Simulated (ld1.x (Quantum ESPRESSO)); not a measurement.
# Transferability test, TM semilocal potential for astatine

astatine (At), norm-conserving Troullier–Martins (semilocal form), made with ld1.x (Quantum ESPRESSO) 7.5 (LDA (PZ), scalar-relativistic). Core [Xe] 4f14 5d10, reference 6s2 6p4.5 (charge +0.5). Waves: 6s (bound): rc 1.60 bohr; 6d channel at -0.15 Ry: rc 1.40 bohr; 6p (bound): rc 1.75 bohr. Local part: the p channel. Core correction: none.

Energies are relative to the spin-unpolarised reference configuration 6s2 6p4.5; without spin polarisation the order of configurations can differ from experiment. Spin-polarised rows fill each open shell by Hund’s rule, majority spin first.

| valence configuration | charge | ΔE all-electron (eV) | error AE − PS (meV) |
| --- | --- | --- | --- |
| 6s2 6p5 | 0 | -4.365 | +3.6 |
| 6s2 6p4 | +1 | 6.327 | -1.3 |
| 6s2 6p3 | +2 | 25.289 | +9.6 |
| 6s2 6p2 | +3 | 53.244 | +48 |
| 6s1 6p5 | +1 | 19.967 | +20 |
| 6s2 6p5.3 | -0.3 | -6.096 | +6.3 |
| 6s2 6p1 | +4 | 90.766 | +128 |
| 6s2 6p4.5 (spin-polarised) | +0.5 | -0.267 | +53 |
| 6s2 6p5 (spin-polarised) | 0 | -4.475 | +24 |

Levels in the configuration 6s2 6p5 (spin-polarised):

| level | all-electron (eV) | pseudo (eV) |
| --- | --- | --- |
| 6s up | -19.856 | -19.942 |
| 6p up | -7.059 | -7.101 |
| 6s down | -19.437 | -19.345 |
| 6p down | -6.618 | -6.577 |

Cost: the run behind this needed 2.9 s of wall time on one thread (processor not recorded).
